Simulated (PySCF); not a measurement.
## ²⁹Si chemical shifts

[PySCF 2.14.0 with density-fitted response routines: PBE0/pcSseg-1 with gauge-including orbitals; coordinates at the GFN2-xTB level; one averaged value for each set of equivalent atoms; one computed conformer; gas phase; non-relativistic Hamiltonian]

Shieldings were converted by a linear fit to measured shifts: ²⁹Si (scatter 8.9 ppm rms, 25.8 ppm with the 6 outliers that the fit left out vs TMS, solution or neat liquid). A few per cent of atoms miss by over 2 rms, more outside the fitted compound classes.

**Question.** Give the ²⁹Si shifts of `[SiH3]O[C@H]1COCC[SiH2]1`, `CN(C)[Si@@H]([SiH3])[SiH2]P`, `[SiH3]Nc1coccc1=S`, `C[Si@@H](P)[Si@@H](O)O[SiH3]`, `O[Si@@H]1CC=CN1[SiH3]`, `CC(C)(C)[SiH3]`.

**Answer.** 
```tsv
compound	environment	δ (ppm)
[SiH3:1][O:2][C@H:3]1[CH2:4][O:5][CH2:6][CH2:7][SiH2:8]1	Si1: silicon bonded to O, 3 H	-38.7
[SiH3:1][O:2][C@H:3]1[CH2:4][O:5][CH2:6][CH2:7][SiH2:8]1	Si8: silicon bonded to 2 C, 2 H, in a 6-membered ring	-48.6
[CH3:1][N:2]([CH3:3])[Si@@H:4]([SiH3:5])[SiH2:6][PH2:7]	Si4: silicon bonded to N, 2 Si, H	-30.0
[CH3:1][N:2]([CH3:3])[Si@@H:4]([SiH3:5])[SiH2:6][PH2:7]	Si6: silicon bonded to P, Si, 2 H	-84.8
[CH3:1][N:2]([CH3:3])[Si@@H:4]([SiH3:5])[SiH2:6][PH2:7]	Si5: silicon bonded to Si, 3 H	-115.3
[SiH3]Nc1coccc1=S	silicon bonded to N, 3 H	-60.4
[CH3:1][Si@@H:2]([PH2:3])[Si@@H:4]([OH:5])[O:6][SiH3:7]	Si4: silicon bonded to 2 O, Si, H	-24.0
[CH3:1][Si@@H:2]([PH2:3])[Si@@H:4]([OH:5])[O:6][SiH3:7]	Si7: silicon bonded to O, 3 H	-45.1
[CH3:1][Si@@H:2]([PH2:3])[Si@@H:4]([OH:5])[O:6][SiH3:7]	Si2: silicon bonded to C, P, Si, H	-61.3
[OH:1][Si@@H:2]1[CH2:3][CH:4]=[CH:5][N:6]1[SiH3:7]	Si2: silicon bonded to C, N, O, H, in a 5-membered ring	-7.1
[OH:1][Si@@H:2]1[CH2:3][CH:4]=[CH:5][N:6]1[SiH3:7]	Si7: silicon bonded to N, 3 H	-49.8
CC(C)(C)[SiH3]	silicon bonded to C, 3 H	-48.5
```

Timing: 6 timed runs behind this (PBE0/pcSseg-1 NMR shielding; inputs of 16 to 21 atoms) took 15 s to 2 min of wall time each (median 49 s), on one thread of various Arm Neoverse and Intel Xeon processors (where recorded). Some hosts were shared with other jobs, which can slow a run.
